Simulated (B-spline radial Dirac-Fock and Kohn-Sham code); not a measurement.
## Scattering functions of Te⁴³⁺

System: tellurium as Te⁴³⁺, [He] 2s2 2p5.

Input file task.json (cfg lists n, l and occupation; rrms is the nuclear radius in fm):

```json
{"items": [{
  "Z": 52,
  "q": 43,
  "cfg": [[1, 0, 2], [2, 0, 2], [2, 1, 5]],
  "A": 130,
  "rrms": 4.7423,
  "do": ["scatter"],
  "s": [0.0, 0.07, 0.08, 0.1, 0.13, 0.16, 0.2, 0.26, 0.32, 0.4, 0.5, 0.62, 0.78, 0.97, 1.21, 1.52, 1.9, 2.37, 2.96, 3.7, 4.62, 5.78, 7.22],
  "pz": [0, 0.1, 0.14, 0.2, 0.29, 0.41, 0.59, 0.84, 1.2, 1.7, 2.5, 3.5, 5.0, 7.1, 10.0, 15.0, 21.0, 30.0, 42.0, 60.0, 86.0],
  "hv_scatter": [2000, 8047.8, 17479.3, 20000, 30000, 50000, 200000, 500000]
}]}
```

Command: `python xray_run.py task.json out`

These are calculated numbers from an atomic code on a B-spline grid; the model is relativistic Hartree-Fock (Dirac-Fock) wave functions, averaged over the configuration. f₀ is the Fourier transform of the spherical electron density, S the Waller-Hartree incoherent function, and s = sin θ/λ.

```
s (Å⁻¹)     f₀      S
      0  9.000  0.000
   0.07  8.997  0.004
   0.08  8.995  0.005
    0.1  8.993  0.009
   0.13  8.988  0.014
   0.16  8.982  0.022
    0.2  8.972  0.034
   0.26  8.952  0.058
   0.32  8.928  0.087
    0.4  8.888  0.135
    0.5  8.825  0.210
   0.62  8.733  0.320
   0.78  8.583  0.498
   0.97  8.366  0.753
   1.21  8.040  1.131
   1.52  7.550  1.687
    1.9  6.876  2.427
   2.37  5.996  3.352
   2.96  4.923  4.413
    3.7  3.764  5.480
   4.62  2.710  6.392
   5.78  1.921  7.085
   7.22  1.447  7.599
```

f₀ starts at the number of electrons, 9, and has fallen to half at s ≈ 3.23 Å⁻¹. The sum of ⟨r²⟩ over the electrons is 0.09611 bohr².
